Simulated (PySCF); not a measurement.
BLYP on Po⁻ (polonium, charge -1), [Xe] 4f14 5d10 6s2 6p5, 2P determinant. Calculation: PySCF 2.14, in x2c-TZVPPall with one added diffuse shell each of s, p, d, f type (12s8p7d4f, 99 functions); scalar relativity by spin-free X2C-1e.

```
cycle= 1 E= -22199.0793930065  delta_E= -0.0346  |g|= 0.131  |ddm|= 0.692
cycle= 2 E= -22199.0794181325  delta_E= -2.51e-05  |g|= 0.0907  |ddm|= 0.129
cycle= 3 E= -22199.0801646107  delta_E= -0.000746  |g|= 0.025  |ddm|= 0.111
cycle= 4 E= -22199.0803866077  delta_E= -0.000222  |g|= 0.00379  |ddm|= 0.0516
cycle= 5 E= -22199.0804005818  delta_E= -1.4e-05  |g|= 0.000315  |ddm|= 0.0116
cycle= 6 E= -22199.0804007006  delta_E= -1.19e-07  |g|= 1.31e-05  |ddm|= 0.001
cycle= 7 E= -22199.0804007009  delta_E= -2.29e-10  |g|= 2.57e-06  |ddm|= 5.52e-05
converged SCF energy = -22199.0804007009  <S^2> = 0.75246511  2S+1 = 2.0024636
```

Highest occupied orbital energy: 0.836 eV; ⟨L²⟩ = 2.03; populations by l: s 12.00, p 29.00, d 30.00, f 14.00.

Question: Can this result be used?

Answer: With care. The calculation finished and met its thresholds. Spin-orbit coupling, absent here, splits the open shell strongly. At BLYP the highest occupied level has a positive energy, so only the finite basis holds that electron; in a semilocal or global hybrid functional this comes from self-interaction and does not mean that the real anion is unbound.
